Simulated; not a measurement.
Breaking the Ge1–H3 bond in GeH5N (SMILES [NH2][GeH3]) (multiplicity 1 held, fragments rigid). Energies count from the point at 1.537 Å.
Geometry at that point (charge 0, multiplicity 1):
```
atom    x (Å)    y (Å)    z (Å)
----  -------  -------  -------
Ge    -0.3602   0.0405   0.0299
N      1.4703  -0.1400  -0.2088
H     -1.0324  -0.9064  -0.9769
H     -0.7026   1.5079  -0.2731
H     -0.8590  -0.3067   1.4546
H      1.8070  -1.0853  -0.0769
H      2.0201   0.4746   0.3779
```

R- and RO- levels are restricted; in cc, def2 and unpolarised 6-31G sets they are followed outwards from rest. Active spaces are followed from a long bond inwards. Levels need not reach the same state.

Frozen-core correlation. Filled d and f shells under p-block atoms count as core.

Codes used: unnamed code (Gaussian orbitals). Values without a source in brackets are computed.

R-PBE/cc-pVTZ gives 4.863 eV for the energy at R = 4.918 Å.

Q: Where do these levels fall relative to PBE: R-r2SCAN/cc-pVTZ, R-wB97X-V/cc-pVTZ, R-MP2/cc-pVTZ, R-CCSD(T)/cc-pVTZ, SC-NEVPT2 on CASSCF(2,2)/cc-pVTZ, FIC-MRCISD+Q on CASSCF(2,2)/cc-pVTZ.

A: R-r2SCAN/cc-pVTZ 0.415; R-wB97X-V/cc-pVTZ 1.798; R-MP2/cc-pVTZ 0.439; R-CCSD(T)/cc-pVTZ -1.499; SC-NEVPT2 on CASSCF(2,2)/cc-pVTZ -1.137; FIC-MRCISD+Q on CASSCF(2,2)/cc-pVTZ -0.980 eV. 3 of 6 lie above PBE; the widest gap is to R-wB97X-V/cc-pVTZ. At this long bond restricted coupled cluster breaks down: R-CCSD(T) falls below both multireference levels, which is a failure of the method and not the bond's true energy.

Doubts at one or more of the structures used: a restricted determinant that unrestricted orbitals would lower (R-PBE/cc-pVTZ, R-r2SCAN/cc-pVTZ, R-wB97X-V/cc-pVTZ, R-MP2/cc-pVTZ, R-CCSD(T)/cc-pVTZ); other coupled-cluster roots lie near (R-CCSD(T)/cc-pVTZ); T1 above 0.05 (R-CCSD(T)/cc-pVTZ).

The program is a first-principles code.
